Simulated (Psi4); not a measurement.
hydrogen iodide (HI), singlet, at a GFN2-xTB geometry (core potentials on I). Base run: TPSS/def2-TZVPD run with Psi4.

Here is a job for Psi4.
```
memory 2 GB

molecule mol {
0 1
I    -0.000000   -0.000000   -0.029099
H     0.000000    0.000000    1.542226
}

set {
  basis def2-tzvpd
  reference rks
  scf_type pk
}

energy('tpss')
print_variables()
```

The base run was repeated with changes; each row names its change, and settings that it needs were set with it.

| change | ΔE vs base (mEh) | basis functions | orbitals kept | dipole (D) | SCF cycles |
|---|---|---|---|---|---|
| base | 0.000 | 68 | 68 | 0.41 | 8 |
| s_orthogonalization = symmetric | 0.000 | 68 | 68 | 0.41 | 8 |
| s_tolerance = 1e-4 (with s_orthogonalization canonical) | 0.000 | 68 | 68 | 0.41 | 8 |
| s_tolerance = 1e-6 (with s_orthogonalization canonical) | 0.000 | 68 | 68 | 0.41 | 8 |
| s_tolerance = 1e-5 (with s_orthogonalization canonical) | 0.000 | 68 | 68 | 0.41 | 8 |
| s_tolerance = 1e-3 (with s_orthogonalization canonical) | 0.000 | 68 | 68 | 0.41 | 8 |
| s_tolerance = 1e-2 (with s_orthogonalization canonical) | … | 68 | … | 0.41 | 8 |
| puream = off | -0.849 | 78 | 78 | 0.41 | 8 |
| s_orthogonalization = partialcholesky | 0.000 | 68 | 68 | 0.41 | 8 |

Problem. What belongs in the gaps?

Solution. 
- s_tolerance = 1e-2 (with s_orthogonalization canonical), ΔE vs base (mEh): 335.1
- s_tolerance = 1e-2 (with s_orthogonalization canonical), orbitals kept: 66
